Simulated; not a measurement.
Computed order of ionisation of osmium. At each step one electron was removed from each of the four highest sub-shells of the ion before, moves of one valence electron (up to charge 6) and the configuration listed by NIST were tried, and the lowest configuration was kept. Calculated with a radial shooting solver on a logarithmic mesh with Libxc functionals: Dirac Kohn-Sham, BLYP, spin-unpolarised, spherical densities, finite nucleus; Fermi nuclear charge, rms radius of each element as measured or else 0.836 A^(1/3) + 0.57 fm. Sub-shells are occupied by j as written (lower j first in brackets).

\begin{tabular}{lrrrrrr}
species & lowest configuration found & NIST configuration & margin to the next tried (eV) & IE (eV) & NIST IE (eV) & kind \\ \hline
Os & [Xe] 4f14 5d(3/2: 4, 5/2: 2) 6s2 & same & 0.876 & 9.465 & 8.438 & exp. \\
Os+ & [Xe] 4f14 5d(3/2: 4, 5/2: 2) 6s1 & same & 0.107 & 16.899 & 17 & semi-emp. \\
Os2+ & [Xe] 4f14 5d(3/2: 4, 5/2: 2) & same & 1.860 & 28.048 & 25 & theory \\
Os3+ & [Xe] 4f14 5d(3/2: 4, 5/2: 1) & same & 1.259 & 40.543 & 41 & theory \\
Os4+ & [Xe] 4f14 5d(3/2: 4, 5/2: 0) & same & 1.390 & 55.588 & 55 & theory \\
Os5+ & [Xe] 4f14 5d(3/2: 3, 5/2: 0) & same & 11.299 & 70.266 & 70 & theory \\
Os6+ & [Xe] 4f14 5d(3/2: 2, 5/2: 0) & same & 14.514 & 85.723 & 85 & theory \\
Os7+ & [Xe] 4f14 5d(3/2: 1, 5/2: 0) & same & 46.847 & 101.88 & 102.0 & semi-emp. \\
Os8+ & [Xe] 4f14 & same & 48.040 & 167.90 & 168.7 & semi-emp. \\
Os9+ & [Kr] 4d10 4f14 5s2 5p(1/2: 2, 3/2: 3) & same & 14.592 & 187.89 & 190 & theory \\
Os10+ & [Kr] 4d10 4f14 5s2 5p(1/2: 2, 3/2: 2) & same & 15.158 & 208.30 & 213 & theory \\
Os11+ & [Kr] 4d10 4f14 5s2 5p(1/2: 2, 3/2: 1) & same & 15.736 & 229.09 & 235 & theory \\
Os12+ & [Kr] 4d10 4f14 5s2 5p(1/2: 2, 3/2: 0) & same & 16.323 & 267.17 & 269 & theory \\
Os13+ & [Kr] 4d10 4f14 5s2 5p(1/2: 1, 3/2: 0) & [Kr] 4d10 4f(5/2: 6, 7/2: 7) 5s2 5p(1/2: 2, 3/2: 0) lies 12.390 eV higher & 12.390 & 289.94 & 298 & theory \\
\end{tabular}

Reference values: NIST Atomic Spectra Database (exp. = measured, semi-emp. = semi-empirical, theory = theoretical value adopted there). Spin polarisation and multiplet splitting are left out, so open shells lie too high by an amount that depends on their filling.

Beside tabulated values, note that spin-unpolarised runs miss the spin-polarisation part of the exchange energy of open shells.

Cost: 15 timed runs behind this took 0.13 to 4.3 s of wall time each (median 0.16 s), on one thread (processor not recorded).
